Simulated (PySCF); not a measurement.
Excitations are Tamm–Dancoff values on a coarser integration grid. The basis has no diffuse functions, so Rydberg states are missing or too high.

Cartesian coordinates (Å):
SMILES: N([SiH2]N)=C
```xyz
10

C      1.8489     0.7522    -0.2035
N      0.6168     0.8931    -0.4091
Si    -0.5012    -0.4517    -0.4789
N     -1.7972    -0.3364     0.6277
H      2.5140     1.6241    -0.1709
H      2.3421    -0.2223    -0.0453
H      0.2260    -1.7221    -0.1832
H     -1.0571    -0.4384    -1.8529
H     -2.5067     0.3682     0.5069
H     -1.6472    -0.5350     1.6034
```
Charge 0, multiplicity 1.

Question: Estimate the S1 excitation (TDA), total energy and HOMO that PBE0-D4/def2-TZVP in PySCF returns for this input.

Answer: 
* **S1 excitation (TDA)**: 4.11 eV
* **total energy**: -440.5035 Ha
* **HOMO**: -6.95 eV
